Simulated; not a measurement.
Reactions of C2H7BrGaN, SMILES `C[N](C)[GaH][Br]`.

Program: an electronic-structure code. Geometries: PBE0-D4/def2-TZVP. ΔE: electronic, gas phase. CCSD(T)/CBS adds triple-zeta CCSD(T) − MP2 to the extrapolated MP2 energy (def2 sets, frozen cores). This one scheme is used for every species. Functionals use def2-TZVPP. Elements past krypton have def2 core potentials. For Br, Ga, Ge, Sn outer-core shells are correlated without core-valence functions, which leaves a few kJ/mol of doubt a bond. Scalar relativity is left out up to krypton. One conformer a species, not always the lowest.

```tsv
reaction	CCSD(T)/CBS(def2) (kcal/mol)
`C[N](C)[GaH][Br]` + `[Cl][Zn][Cl]` → `[Cl][GaH][Br]` + `C[N](C)[Zn][Cl]`	16.0
`C[N](C)[GaH][Br]` + `NBCF` → `C[N](C)[Ga]([F])[Br]` + `CBN`	-39.8
`C[N](C)[GaH][Br]` + `[SiH3][O][Ge][Cl]` → `[SiH3][O][GaH][Br]` + `C[N](C)[Ge][Cl]`	-1.6
`C[N](C)[GaH][Br]` + `NBO` → `[OH][GaH][Br]` + `CN(C)BN`	1.8
`C[N](C)[GaH][Br]` + `C[N](C)[Sn][F]` → `[F][GaH][Br]` + `C[N](C)[Sn][N](C)C`	14.3
`C[N](C)[GaH][Br]` + `F[Si]Br` → `[Br][GaH][Br]` + `CN(C)[Si]F`	-15.5
`C[N](C)[GaH][Br]` + `[Cl][GaH][Br]` → `C[N](C)[GaH2]` + `[Cl][Ga]([Br])[Br]`	?
`C[N](C)[GaH][Br]` + NH₃ → `[NH2][GaH][Br]` + dimethylamine	1.8
`C[N](C)[GaH][Br]` + `C=CBBr` → `C[N](C)[GaH][BH]Br` + `C=CBr`	?
`C[N](C)[GaH][Br]` + `[AlH2][Br]` → `C[N](C)[Ga]([Br])[Br]` + `[AlH3]`	?
```

Question: Fill in the missing values. (Estimate.)

Answer: Computed: `C[N](C)[GaH][Br]` + `[Cl][GaH][Br]` → `C[N](C)[GaH2]` + `[Cl][Ga]([Br])[Br]`: +5.5 kcal/mol; `C[N](C)[GaH][Br]` + `C=CBBr` → `C[N](C)[GaH][BH]Br` + `C=CBr`: +55.5 kcal/mol; `C[N](C)[GaH][Br]` + `[AlH2][Br]` → `C[N](C)[Ga]([Br])[Br]` + `[AlH3]`: +11.6 kcal/mol.

Largest T1 diagnostic: 0.017, for `C[N](C)[Sn][F]`.

Wall times of runs on species here (3 to 19 atoms): PBE0-D4/def2-TZVPP single point (30 runs), 0.35 to 13 s each on 2 to 8 threads, plus one NVIDIA H100 GPU for 5 of the runs; PBE0-D4/def2-TZVP vibrational analysis (28 runs), 5.5 s to 8.3 min each on 2 to 8 threads, plus one NVIDIA H100 GPU for 4 of the runs. They ran on various AMD EPYC, Arm Neoverse and Intel Xeon processors (where recorded). Some hosts and some GPUs were shared, so the times are rough. The program was a development build.
